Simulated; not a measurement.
Neutral beryllium, 4 electrons, occupied as [He] 2s2. All-electron calculation, non-relativistic Kohn-Sham, BLYP, spin-polarised, spherical densities, point nucleus. Program: a radial shooting solver on a logarithmic mesh with Libxc functionals.

Unscreened Slater integrals over Kohn-Sham orbitals (hartree). They are taken over the spin-up orbitals.

\begin{tabular}{lr}
integral & value \\ \hline
F0(2s,2s) & 0.34941 \\
F0(2s,1s) & 0.49582 \\
G0(2s,1s) & 0.031565 \\
F0(1s,1s) & 2.2490 \\
\end{tabular}

Cost: the calculation behind this took 0.05 s of wall time on one thread (processor not recorded).
